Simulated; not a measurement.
Harmonic frequencies (cm⁻¹) at PBE0-D4/def2-TZVP from the program: 34, 92, 111, 246, 371, 428, 454, 469, 521, 604, 633, 672, 724, 860, 928, 936, 948, 959, 965, 1349, 1878, 2217, 2225, 2231, 2239, 3090, 3173.

Which molecule is it?
A. `O[SiH2]C#C[SiH3]`
B. `[SiH3]C1=C[SiH2]O1`
C. `O=C1C[SiH]1[SiH3]`
D. `BOC1CO1`

C.

Wall times of runs on species here: PBE0-D4/def2-TZVP vibrational analysis (4 runs), 2.5 to 2.9 min each. They ran on 2 to 4 threads of Arm Neoverse V1 or Arm Neoverse V2 (where recorded). Some shared hosts; development build.
